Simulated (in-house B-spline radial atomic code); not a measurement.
**RPA and G0W0 on BHandHLYP: Rn VIII (Rn7+)**

Configuration [Xe] 4f14 5d10 6s1, highest spin, mean-field start BHandHLYP. Computed with a B-spline radial code for spherical atoms: all electrons, scalar-relativistic (spin-free one-electron X2C), finite nucleus, each spin shell either full or empty, empty states to l = 9 with an (l + 1/2)⁻⁴ tail; G0W0 by contour deformation at full frequency.

Without the two-electron picture change, the correlation of inner shells comes somewhat too large for so heavy an element.

Command:
```bash
python run_gw.py task.json out
```
Settings (radii: box in bohr, nucleus in fm):
```
Z                        86
electrons                79
configuration            [Xe] 4f14 5d10 6s1
hamiltonian              x2c
method                   bhandhlyp
lmax                     9
rms_radius               5.6915
spin_polarised           True
box_radius               8.41
intervals                65
ion_configuration        [Xe] 4f14 5d10
```

Cost of the run: 32 s on 1 thread of Arm Neoverse N1, on a shared host.

Energies (hartree):

```csv
term,value
mean-field total,-23551.27847
Hartree-Fock functional on these orbitals,-23545.25933
direct second order,-7.847
second-order exchange,1.9535
SOSEX correction,1.8628
```

**Question.** What is the RPA correlation energy, and what remains with SOSEX?

**Answer.** RPA gives -7.054 hartree (-2.43 eV per electron); RPA + SOSEX gives -5.1913, and the second-order doubles -5.8934 hartree (no singles). RPA lacks exchange-type terms and so overcorrelates at short range.

Quasi-particle levels (eV):

```
  level  occupied  mean field  Σx - vxc     Σc  QP weight     G0W0
  6s up       yes     -101.26     -1.40      ?          ?        ?
5d down       yes     -136.17     -4.80  -0.43      0.971  -141.40
  5d up       yes     -136.63     -4.94  -0.22      0.933  -141.79
6s down        no      -93.63      5.63  -2.99      0.976   -90.99
```

G0W0 = mean field + (Σx - vxc) + Σc, with Σc (partial-wave tail included) taken at the quasi-particle energy. Only the outer levels were computed. Levels of low weight are left out.

**Question.** Where does G0W0 put 6s up?

**Answer.** At -105.04 eV, with Σc = -2.38 eV and a quasi-particle weight of 0.980. The tabulated removal energy is 102 ± 2.1 eV (NIST, tabulated theory); the calculation leaves out spin-orbit coupling, Breit and QED terms, and what these don't explain is the method's own error.

**Question.** What does it cost to remove one electron (to [Xe] 4f14 5d10) by differences of total energies, each species on its own start (correlation terms add to the Hartree-Fock functional)?

**Answer.** BHandHLYP 104.48 eV, Hartree-Fock functional 102.33 eV, + RPA 104.76 eV, + RPA + SOSEX 104.13 eV, + second order 105.15 eV. Tabulated: 102 ± 2.1 eV (NIST, tabulated theory); the calculation leaves out spin-orbit coupling, Breit and QED terms, and what these don't explain is the method's own error.
